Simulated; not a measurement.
Reaction (substitution at a C–S bond): `CS[Si]SC` + `[SiH3]O[Si]S` → `CS[Si]O[SiH3]` + `CS[Si]S`

Calculated with an electronic-structure code (gas phase, PBE0-D4/def2-TZVP geometries, no zero-point term in ΔE). CBS: MP2 limit from def2 TZ/QZ plus the TZ coupled-cluster correction, frozen cores. This one scheme is used for every species. Functionals use def2-TZVPP. Each species was taken in one conformer, which may not be the lowest.

```json
{"species": "`CS[Si]SC`", "PBE0-D4 energy (Eh)": "-1165.29821"}
{"species": "`[SiH3]O[Si]S`", "PBE0-D4 energy (Eh)": "-1054.49043"}
{"species": "`CS[Si]O[SiH3]`", "PBE0-D4 energy (Eh)": "-1093.76891"}
{"species": "`CS[Si]S`", "PBE0-D4 energy (Eh)": "-1126.03048"}
```

Question: Work out ΔE.

Answer: ΔE = (-1093.76891) + (-1126.03048) − (-1165.29821) − (-1054.49043) = -0.01075 Eh = -28.2 kJ/mol. CCSD(T)/CBS gives -25.9 kJ/mol.

Largest T1 diagnostic among the species: 0.015.

In def2-TZVPP, CCSD(T) changes the Hartree–Fock value by +6.3 kJ/mol (the triples alone add +1.1 kJ/mol) and MP2 changes it by +5.2 kJ/mol. The D4 term adds +3.9 kJ/mol with B3LYP and +2.4 kJ/mol with PBE0; it sums over pairs of atoms, weighted by their polarisabilities, and B3LYP, whose exchange is more repulsive, gets the larger term.

B3LYP here is the variant with VWN-RPA as its local correlation; programs differ in this.

Wall times of runs on species here (8 to 11 atoms): PBE0-D4/def2-TZVPP single point (4 runs), 2.9 to 3.7 s each; PBE0-D4/def2-TZVP vibrational analysis (2 runs), 2.1 to 2.2 min each. They ran on 2 to 4 threads of AMD EPYC 7R13 or Intel Xeon Platinum 8488C (where recorded). Some hosts were shared, and the program was a development build.
